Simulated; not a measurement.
Consider the hydrogenolysis of a C–F bond: `C[SiH2]C(F)(F)Cl` + H₂ → `C[SiH2]C(F)Cl` + H–F.

Computed with an electronic-structure code on PBE0-D4/def2-TZVP structures; ΔE is electronic, products minus reactants. CCSD(T)/CBS adds triple-zeta CCSD(T) − MP2 to the extrapolated MP2 energy (def2 sets, frozen cores). This one scheme is used for every species. One conformer a species, not always the lowest.

```tsv
species	HF/def2-QZVPP energy (Eh)
`C[SiH2]C(F)(F)Cl`	-1026.13272
H₂	-1.13348
`C[SiH2]C(F)Cl`	-927.22577
H–F	-100.07004
```

Q: Work out ΔE.

A: ΔE = (-927.22577) + (-100.07004) − (-1026.13272) − (-1.13348) = -0.02961 Eh = -77.7 kJ/mol. CCSD(T)/CBS gives -76.9 kJ/mol.

Largest T1 diagnostic among the species: 0.012.

From PBE to PBE0 (25 % exact exchange), in def2-TZVPP and without D4, ΔE moves by −9.3 kJ/mol.

Wall times of runs on species here: CCSD(T)/def2-TZVPP single point (4 runs), 0.1 s to 4.4 min each. They ran on 2 to 4 threads of AMD EPYC 7B13 or Arm Neoverse V2 (where recorded). Some shared hosts; development build.
